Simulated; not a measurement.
## Reading a saddle point

A first-order saddle point of CH₉FOSi, singlet, PBE0-D4/def2-TZVP, with one imaginary mode of 1083i cm⁻¹:

```
13
angstrom
Si -0.0955 1.2045 0.0185
C 1.1409 -0.3993 -0.3344
H 0.4723 1.7458 -1.2808
H -1.5264 1.1560 -0.4197
H 0.3981 2.2702 0.9285
H -1.1751 -0.8724 0.9797
F -0.6298 0.3132 1.5424
H -0.1765 -0.9562 -0.2026
O -1.1447 -1.5551 0.1988
H 1.4020 -0.5190 -1.3837
H 1.3567 -1.3154 0.2308
H 1.8774 0.2963 0.0951
H -1.8994 -1.3686 -0.3724
```

Program: an electronic-structure code. Basis: def2-TZVPP and def2-QZVPP. Cores are frozen in the correlated methods. Extrapolation: Hartree–Fock as exp(−7.88 √X), correlation as X^−2.97.

Problem. Which contacts change along the imaginary mode, and what lies on either side? (A judgement: the text doesn't fix the answer.)

Solution. By the calculation: The step is CH₆Si ([CH3][SiH3]) + H₂O + HF → SiH₃F ([F][SiH3]) + CH₄ + H₂O, with the molecules in contact on both sides. Shortening one way: Si1–F7, C2–H8, H6–O9; lengthening the same way: Si1–C2, H6–F7, H8–O9.
```tsv
pair	one side (Å)	saddle (Å)	other side (Å)
Si1–F7	3.86	1.84	1.61
C2–H8	4.92	1.44	1.09
H6–O9	1.63	1.04	0.96
Si1–C2	1.86	2.06	4.16
H6–F7	0.95	1.42	2.28
H8–O9	0.96	1.21	2.71
```

Problem. Which side is lower, and how far does the saddle lie above each? (To be estimated.)

Solution. The calculation gives: The side with Si1–F7, C2–H8, H6–O9 short is lower by 1.063 eV; the saddle lies 3.132 eV above it and 2.069 eV above the other (CCSD(T) at an estimated basis limit (MP2 extrapolated from triple and quadruple zeta, plus CCSD(T) − MP2 in triple zeta); electronic energies).

T1 diagnostic: at most 0.011.

Labels in which every atom is bracketed show which atoms are joined, not bond orders.

For scale, one of the runs: CCSD(T)/def2-TZVPP, 261 basis functions, launched by `dft run in.yaml --threads 8 --pin off --events-out ev --progress --plain --max-ram 19148MiB`. Time: 95 s of wall clock on 8 CPU threads of an Arm Neoverse V2; the host was shared. Peak host memory: 6.4 GiB.
